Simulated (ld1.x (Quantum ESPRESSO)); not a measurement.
# BP86 PAW dataset for F (Z = 9), non-relativistic all-electron reference.

ld1.x (Quantum ESPRESSO) 7.5 was run on this input:

```
&input
   title='F', zed=9., rel=0, dft='BP', iswitch=3,
   config='[He] 2s2 2p5 3d-2',
   nld=3, rlderiv=2.20, eminld=-4.0, emaxld=5.0, deld=0.02
 /
 &inputp
   pseudotype=3, lpaw=.true., tm=.true., lloc=-2, rcloc=0.70,
   nlcc=.true., new_core_ps=.true.,
   which_augfun='BESSEL', rmatch_augfun=0.65,
   file_pseudopw='F.UPF', file_wfcaegen='ae.wfc', file_wfcncgen='nc.wfc', file_beta='beta', file_chi='chi', file_wfcusgen='us.wfc'
 /
6
2S  1  0   2.00   0.00  0.60  0.70  0.0
2S  1  0   0.00  -1.20  0.60  0.70  0.0
2P  2  1   5.00   0.00  1.85  2.00  0.0
2P  2  1   0.00  -0.30  1.85  2.00  0.0
3D  3  2  -2.00   0.25  1.55  1.80  0.0
3D  3  2  -2.00   0.85  1.55  1.80  0.0
 &test
   configts(1)='2s2 2p5'
 /
```

Command:

```bash
ld1.x < F.in > F.out
```

Output (shortened: banner, matrices, multipoles, cross overlaps and the repeated all-electron block are left out):

```
Program LD1 v.7.5
     --------------------------- All-electron run ----------------------------

     F

     atomic number is  9.00
     dft =BP   lsd =0 sic =0 latt =0  beta=0.20 tr2=1.0E-14
     Exchange-correlation= BP
                           (   1   1   1   1   0   0   0)
     mesh =1105 r(mesh) =  99.76081 a.u. xmin = -7.00 dx = 0.01250
     1 Ry =  13.60569312 eV

     n l     nl                  e(Ry)          e(Ha)          e(eV)
     1 0     1S 1( 2.00)       -48.7484       -24.3742      -663.2555
     2 0     2S 1( 2.00)        -2.1983        -1.0991       -29.9091
     2 1     2P 1( 5.00)        -0.8242        -0.4121       -11.2144

     final scf error:  4.6E-15 reached in  35 iterations

     Etot =    -199.486542 Ry,     -99.743271 Ha,   -2714.152671 eV

     Ekin =     198.965086 Ry,      99.482543 Ha,    2707.057898 eV
     Encl =    -477.172266 Ry,    -238.586133 Ha,   -6492.259417 eV
     Eh   =      99.320111 Ry,      49.660056 Ha,    1351.318955 eV
     Exc  =     -20.599473 Ry,     -10.299737 Ha,    -280.270108 eV

     normalization and overlap integrals

     s(1S/1S) =  1.000000  <r> =   0.1765  <r2> =    0.0420  r(max) =   0.1139
     s(2S/2S) =  1.000000  <r> =   1.0053  <r2> =    1.2326  r(max) =   0.7617
     s(2P/2P) =  1.000000  <r> =   1.1026  <r2> =    1.6264  r(max) =   0.7066

     ------------------------ End of All-electron run ------------------------

     --------------------- Generating PAW atomic setup --------------------

      Generating local potential from pseudized AE potential:
      Matching radius rcloc =   0.7000
      Enforcing V''(0)=0 (lloc=-2)

      Local pseudo, rcloc= 0.707 Estimated cut-off energy=    59.99 Ry

      Computing core charge for nlcc:

       r > 0.28 : true rho core
      Core charge pseudized with two Bessel functions
      Integrated core pseudo-charge :   1.45
      Wfc-us  2S rcutus= 0.707  Estimated cut-off energy=    87.35 Ry
      Wfc-us  2S rcutus= 0.707  Estimated cut-off energy=    88.92 Ry
      Wfc-us  2P rcutus= 2.019  Estimated cut-off energy=    20.04 Ry
      Wfc-us  2P rcutus= 2.019  Estimated cut-off energy=    33.45 Ry
      Wfc-us  3D rcutus= 1.782  Estimated cut-off energy=    31.95 Ry
      Wfc-us  3D rcutus= 1.782  Estimated cut-off energy=    32.49 Ry

     Required augmentation: BESSEL   radius:    0.650000
     Suggested rho cutoff for augmentation: 231.01 Ry

     Estimated PAW energy =  -59.219334 Ryd

     ------------------- End of pseudopotential generation -------------------

     Computing logarithmic derivative in   2.19031
     Computing logarithmic derivative in   2.19031
     Computing the partial wave expansion
     R is outside the sphere for l=    0 j= 0.00
     R is outside the sphere for l=    0 j= 0.00
     R is outside the sphere for l=    1 j= 0.00
     R is outside the sphere for l=    1 j= 0.00
     R is outside the sphere for l=    2 j= 0.00
     R is outside the sphere for l=    2 j= 0.00

     ---------------------- Testing the pseudopotential ----------------------

     F

     atomic number is  9.00   valence charge is  7.00
     dft = SLA  PZ   B88  P86   lsd =0 sic =0 latt =0  beta=0.20 tr2=1.0E-14
     mesh =1105 r(mesh) =  99.76081 xmin = -7.00 dx = 0.01250

     n l     nl             e AE (Ry)        e PS (Ry)    De AE-PS (Ry)
     1 0     2S   1( 2.00)       -2.19828       -2.19828        0.00000
     2 1     2P   1( 5.00)       -0.82424       -0.82424       -0.00000

     eps = 3.5E-16  iter =  6

     Etot =    -199.486542 Ry,     -99.743271 Ha,   -2714.152671 eV
     Etotps =   -59.219328 Ry,     -29.609664 Ha,    -805.720008 eV

     Ekin =      50.367417 Ry,      25.183708 Ha,     685.283616 eV
     Encl =    -131.450883 Ry,     -65.725441 Ha,   -1788.480375 eV
     Ehrt =      42.463610 Ry,      21.231805 Ha,     577.746847 eV
     Ecxc =     -20.599472 Ry,     -10.299736 Ha,    -280.270095 eV
     (Ecc =      -5.829265 Ry,      -2.914633 Ha,     -79.311195 eV)

     ---------------------- End of pseudopotential test ----------------------
```

Generation and configuration tests took about 2.2 s on one core of a shared server CPU.
